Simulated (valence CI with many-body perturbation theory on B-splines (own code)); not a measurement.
# E1 line list for Lr²¹⁺

Method: configuration interaction combined with many-body perturbation theory (CI+MBPT): four valence electrons over a frozen Dirac-Fock core [Xe] 4f14 5d10, radial functions for each j: 7 s, 7 p, 7 d, 7 f, 4 g, 2 h, with the one-electron correlation potential Σ1, the two-electron term Σ2, the three-electron term Σ3, Breit, model QED; selected CI, second order for the rest, scaled by the run's own slope (own B-spline code, finite nucleus).

No measured spectrum was set against this ion. As an estimate, terms of the open shell hold to a few per cent of their energy, and close levels can change places; configurations with another count of f electrons can be misplaced by thousands of cm⁻¹.

Lines 1 to 50 of 559 in falling wavelength, among levels below 382980 cm⁻¹, chosen from the strongest by gf and those to the six lowest levels. Wavelengths and rates use the calculated energies, so an error of 2000 cm⁻¹ moves a line at 1211 Å by 2.4 % and its rate by three times that or more. Electric multipoles are in the length gauge, E1 and E2 with the static RPA response of the core. Weak lines are less certain than strong ones. Lines between different terms over intervals too small for the method are left out, as are lines whose strength nearly cancels. Where a level lies close to another of its J and parity, the split of strength between their lines is uncertain. The highest levels of a list are the least certain.

Levels are named by their leading jj configuration (3d3/2^4 stands for four electrons in 3d with j = 3/2), which in mixed levels can hold well under half, so a name can repeat and another be missing. Letters in brackets count levels of one name in rising energy.

```csv
λ vac (Å),Upper,Lower,A (s⁻¹),S (a.u.)
1211,(5f5/2^3 6s) J=5,(5f5/2 5f7/2 6s^2) J=4,1.09e+05,1.05e-03
1118,(5f5/2^3 6s) J=5,(5f5/2 5f7/2 6s^2) J=5,7.19e+04,5.45e-04
1060,(5f5/2^3 5f7/2) J=4 [a],(5f5/2 5f7/2^2 6s) J=4 [c],3.15e+05,1.67e-03
1057,(5f5/2^2 5f7/2^2) J=4 [b],(5f5/2 5f7/2^2 6s) J=4 [g],5.59e+05,2.93e-03
1053,(5f5/2^3 5f7/2) J=6 [a],(5f5/2 5f7/2^2 6s) J=5 [b],2.24e+05,1.67e-03
1040,(5f5/2^2 5f7/2^2) J=3 [f],(5f7/2^3 6s) J=4 [b],7.80e+05,3.03e-03
1035,(5f5/2^3 5f7/2) J=5 [b],(5f5/2 5f7/2^2 6s) J=5 [d],2.95e+05,1.78e-03
1034,(5f5/2^2 5f7/2^2) J=6 [b],(5f7/2^3 6s) J=5 [b],3.83e+05,2.72e-03
1004,(5f5/2^3 6s) J=2 [a],(5f5/2 5f7/2 6s^2) J=3,1.13e+05,2.82e-04
987.8,(5f5/2^2 5f7/2^2) J=8 [a],(5f5/2 5f7/2^2 6s) J=8 [c],2.48e+05,2.01e-03
971.7,(5f5/2 5f7/2 6s 6p1/2) J=4 [a],(5f7/2 6s^2 6p1/2) J=3,5.24e+05,2.13e-03
971.6,(5f5/2^2 5f7/2^2) J=4 [b],(5f5/2 5f7/2^2 6s) J=5 [e],4.43e+05,1.80e-03
964.0,(5f5/2^3 5f7/2) J=8,(5f5/2 5f7/2^2 6s) J=7 [b],2.28e+05,1.72e-03
962.3,(5f5/2^2 5f7/2^2) J=5 [c],(5f5/2 5f7/2^2 6s) J=5 [e],4.31e+05,2.08e-03
943.8,(5f5/2^2 5f7/2^2) J=4 [b],(5f5/2 5f7/2^2 6s) J=3 [e],3.87e+05,1.45e-03
938.7,(5f5/2^2 5f7/2^2) J=4 [b],(5f5/2 5f7/2^2 6s) J=4 [f],4.82e+05,1.77e-03
935.3,(5f5/2^2 5f7/2^2) J=6 [b],(5f7/2^3 6s) J=6,3.57e+05,1.87e-03
929.0,(5f5/2 5f7/2^2 6s) J=3 [a],(5f7/2^2 6s^2) J=2,5.16e+05,1.43e-03
918.3,(5f5/2^2 5f7/2^2) J=8 [b],(5f7/2^3 6s) J=7,5.18e+05,3.36e-03
909.6,(5f5/2 5f7/2^2 6s) J=7 [a],(5f7/2^2 6s^2) J=6,1.15e+06,6.41e-03
908.1,(5f5/2^2 5f7/2 6s) J=5 [a],(5f5/2 5f7/2 6s^2) J=4,4.90e+05,1.99e-03
903.8,(5f5/2^3 5f7/2) J=7,(5f5/2 5f7/2^2 6s) J=8 [a],2.89e+05,1.58e-03
899.6,(5f5/2^2 5f7/2 6s) J=5 [d],(5f7/2^2 6s^2) J=6,4.67e+05,1.85e-03
896.8,(5f5/2^2 5f7/2 6s) J=6 [a],(5f5/2 5f7/2 6s^2) J=5,6.48e+04,3.00e-04
893.8,(5f5/2^3 6s) J=4,(5f5/2^2 6s^2) J=4,2.11e+05,6.70e-04
882.3,(5f5/2^3 5f7/2) J=4 [b],(5f5/2 5f7/2^2 6s) J=5 [c],4.36e+05,1.33e-03
879.9,(5f5/2^2 6s 6p1/2) J=2 [a],(5f5/2 6s^2 6p1/2) J=3,8.38e+05,1.41e-03
876.3,(5f5/2^3 5f7/2) J=8,(5f5/2 5f7/2^2 6s) J=8 [a],6.34e+05,3.58e-03
868.1,(5f5/2^2 6s 6p1/2) J=3 [a],(5f5/2 6s^2 6p1/2) J=2,9.10e+05,2.06e-03
864.5,(5f5/2^2 5f7/2^2) J=4 [c],(5f5/2 5f7/2^2 6s) J=5 [e],1.29e+06,3.70e-03
857.7,(5f5/2 5f7/2^2 6s) J=3 [b],(5f7/2^2 6s^2) J=2,7.21e+05,1.57e-03
851.8,(5f5/2^2 5f7/2^2) J=4 [b],(5f7/2^3 6s) J=5 [a],4.89e+05,1.34e-03
850.8,(5f5/2^2 5f7/2^2) J=6 [a],(5f5/2 5f7/2^2 6s) J=5 [b],4.09e+05,1.62e-03
847.3,(5f5/2^2 5f7/2 6s) J=4 [a],(5f5/2 5f7/2 6s^2) J=3,4.45e+05,1.20e-03
845.9,(5f5/2^2 5f7/2 6s) J=4 [a],(5f5/2 5f7/2 6s^2) J=4,1.08e+05,2.92e-04
836.3,(5f5/2^3 5f7/2) J=3 [a],(5f5/2^2 5f7/2 6s) J=3 [d],2.03e+06,4.11e-03
830.6,(5f5/2^2 5f7/2^2) J=2 [d],(5f5/2 5f7/2^2 6s) J=2 [d],9.58e+05,1.35e-03
829.2,(5f5/2^2 5f7/2 6s) J=3 [c],(5f5/2 5f7/2 6s^2) J=2,7.48e+05,1.47e-03
826.1,(5f5/2^2 5f7/2^2) J=4 [d],(5f5/2 5f7/2^2 6s) J=3 [e],1.81e+06,4.53e-03
822.8,(5f5/2^3 6s) J=5,(5f5/2^2 6s^2) J=4,1.04e+05,3.14e-04
822.1,(5f5/2^2 5f7/2^2) J=5 [d],(5f7/2^3 6s) J=6,6.68e+05,2.02e-03
817.9,(5f5/2^2 5f7/2^2) J=9,(5f5/2 5f7/2^2 6s) J=8 [b],7.77e+05,3.99e-03
815.4,(5f5/2^2 5f7/2^2) J=8 [b],(5f5/2 5f7/2^2 6s) J=8 [b],9.77e+05,4.45e-03
812.6,(5f5/2^3 6s) J=1,(5f5/2^2 6s^2) J=2,2.61e+06,2.07e-03
812.4,(5f5/2^2 5f7/2 6s) J=5 [b],(5f5/2 5f7/2 6s^2) J=4,3.31e+05,9.64e-04
812.3,(5f5/2 5f7/2^2 6s) J=6 [b],(5f7/2^2 6s^2) J=6,6.17e+05,2.12e-03
809.6,(5f5/2 5f7/2 6s 6p1/2) J=4 [c],(5f7/2 6s^2 6p1/2) J=4,8.12e+05,1.91e-03
806.2,(5f5/2 5f7/2^3) J=6,(5f7/2^3 6s) J=5 [b],5.42e+05,1.82e-03
803.1,(5f5/2^3 5f7/2) J=4 [c],(5f5/2 5f7/2^2 6s) J=5 [c],1.31e+06,3.02e-03
801.7,(5f5/2^2 5f7/2 6s) J=1 [a],(5f5/2^2 6s^2) J=0,3.19e+05,2.44e-04
```

The calculation behind this took 7.3 min (wall time) on one thread of Intel Xeon at 2.3 GHz. The host was shared with other jobs.
